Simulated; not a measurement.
Reactions of zirconium tetrachloride, Cl₄Zr.

Gas-phase electronic energies from the program, PBE0-D4/def2-TZVP geometries. CCSD(T)/CBS adds triple-zeta CCSD(T) − MP2 to the extrapolated MP2 energy (def2 sets, frozen cores). This one scheme is used for every species. def2 core potentials past Kr. For Br, Ge, I, Se, Zr outer-core shells are correlated without core-valence functions, which leaves a few kJ/mol of doubt a bond. Scalar relativity is left out up to krypton. Each species was taken in one conformer, which may not be the lowest.

(1) Order these by ΔE at CCSD(T)/CBS, lowest first. (Estimate.)
A. `[Cl][Zr]([Cl])([Cl])[Cl]` + `C[O][GeH]([F])[SeH]` → `[F][Zr]([Cl])([Cl])[Cl]` + `C[O][GeH]([Cl])[SeH]`
B. `[Cl][Zr]([Cl])([Cl])[Cl]` + `C[Si]1(F)BN1` → `[CH3][Zr]([Cl])([Cl])[Cl]` + `F[Si]1(Cl)BN1`
C. `[Cl][Zr]([Cl])([Cl])[Cl]` + `[OH][Al]([Br])[Br]` → `[OH][Zr]([Cl])([Cl])[Cl]` + `[Cl][Al]([Br])[Br]`
D. `[Cl][Zr]([Cl])([Cl])[Cl]` + CH₄ → `[CH3][Zr]([Cl])([Cl])[Cl]` + HCl
E. `[Cl][Zr]([Cl])([Cl])[Cl]` + `FCI` → `[Cl][Zr]([Cl])([Cl])[I]` + `FCCl`
F. `[Cl][Zr]([Cl])([Cl])[Cl]` + `N[SiH](F)Br` → `[F][Zr]([Cl])([Cl])[Cl]` + `N[SiH](Cl)Br`
G. `[Cl][Zr]([Cl])([Cl])[Cl]` + `N[SiH2]S[SiH2]F` → `[NH2][Zr]([Cl])([Cl])[Cl]` + `F[SiH2]S[SiH2]Cl`

Largest T1 diagnostic: 0.016, for `[F][Zr]([Cl])([Cl])[Cl]`.

Answers

(1) A (-25.2 kJ/mol), C (-1.8 kJ/mol), E (+14.7 kJ/mol), F (+35.7 kJ/mol), G (+46.9 kJ/mol), B (+103.0 kJ/mol), D (+199.5 kJ/mol).

Wall times of runs on species here (2 to 11 atoms): PBE0-D4/def2-TZVP relaxation (19 runs), 0.65 s to 2.3 min each on 2 to 4 threads, plus one NVIDIA H100 GPU for 3 of the runs; PBE0-D4/def2-TZVP vibrational analysis (15 runs), 1.5 s to 5.7 min each on 2 to 4 threads. They ran on various AMD EPYC, Arm Neoverse and Intel Xeon processors (where recorded). Some hosts and some GPUs were shared with other jobs. The program was a development build.
